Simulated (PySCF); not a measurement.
Series: inverted singlet-triplet and singlet-fission chromophores. All species are isolated molecules in the gas phase. Each species was relaxed from one start; no search for lower structures was made at this level. Strings in code marks are SMILES.

The T1 excitation (TDA) from two functionals at the same geometries (PBE-D3(BJ)/def2-SVP), both in PySCF: PBE-D3(BJ)/def2-SVP and ωB97X-D3(BJ)/def2-SVP. Excitations are Tamm–Dancoff values on a coarser integration grid. The basis has no diffuse functions, so Rydberg states are missing or too high.

```json
[
 {"species": "pentalene `C1=CC2=CC=CC2=C1`", "PBE-D3(BJ)/def2-SVP (eV)": "0.73"},
 {"species": "azulene `c1ccc2cccc-2cc1`", "PBE-D3(BJ)/def2-SVP (eV)": "1.92"},
 {"species": "calicene `C1=CC(=C2C=C2)C=C1`", "PBE-D3(BJ)/def2-SVP (eV)": "2.10"},
 {"species": "sesquifulvalene `C1=CC=CC(=C2C=CC=C2)C=C1`", "PBE-D3(BJ)/def2-SVP (eV)": "1.45"}
]
```

Problem. What does ωB97X-D3(BJ)/def2-SVP give for each?

Solution. 
- pentalene `C1=CC2=CC=CC2=C1`: 0.91
- azulene `c1ccc2cccc-2cc1`: 2.06
- calicene `C1=CC(=C2C=C2)C=C1`: 2.83
- sesquifulvalene `C1=CC=CC(=C2C=CC=C2)C=C1`: 1.65
Over these rows, drawn at random from the members with no instability flagged (it was tested for open shells, ions and some series alone), PBE minus ωB97X-D3(BJ): mean -0.31 eV, from -0.73 eV to -0.14 eV.
